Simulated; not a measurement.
Input file:

```yaml
crystal:
  periodic: [false, false, false]
  atoms:
    - { symbol: Al, position_ang: [0.0, 0.0, 0.0] }
    - { symbol: Cl, position_ang: [0.0, 0.0, 2.58] }
    - { symbol: O, position_ang: [1.5415, 0.0, -0.89] }
    - { symbol: H, position_ang: [1.8414, -0.9519, -1.0449] }
    - { symbol: O, position_ang: [-1.5415, 0.0, -0.89] }
    - { symbol: H, position_ang: [-2.0512, -0.8467, -0.6815] }
    - { symbol: "N", position_ang: [0.0995, 2.1044, 0.7] }
    - { symbol: H, position_ang: [0.493, 2.3259, 1.659] }
    - { symbol: H, position_ang: [-0.2465, 2.8877, 0.0753] }
    - { symbol: H, position_ang: [0.0692, 1.4632, 1.8747] }
basis:
  gaussian: { orbitals: "6-31G*" }
hamiltonian:
  xc: pbe
  dispersion: d4
relax:
  f_tol: 0.15
  max_steps: 25
  restrain:
    - { distance: [0, 6], at: 3.12, k: 30.0 }
    - { distance: [9, 1], at: 2.57, k: 30.0 }
    - { distance: [0, 1], at: 2.23, k: 30.0 }
    - { distance: [9, 6], at: 1.06, k: 30.0 }
```

Command:

```bash
$ dft run input.yaml --threads 2 --pin off --max-ram 3072MiB --backend cpu --events-out ev --progress --plain --runs-dir out
```

Hardware: 2 threads of Arm Neoverse V1, with other jobs on the host.

Question: Roughly how long does this run take, and how much memory?

Answer: 35 s, with a peak of 0.15 GiB, for 16 ionic steps.
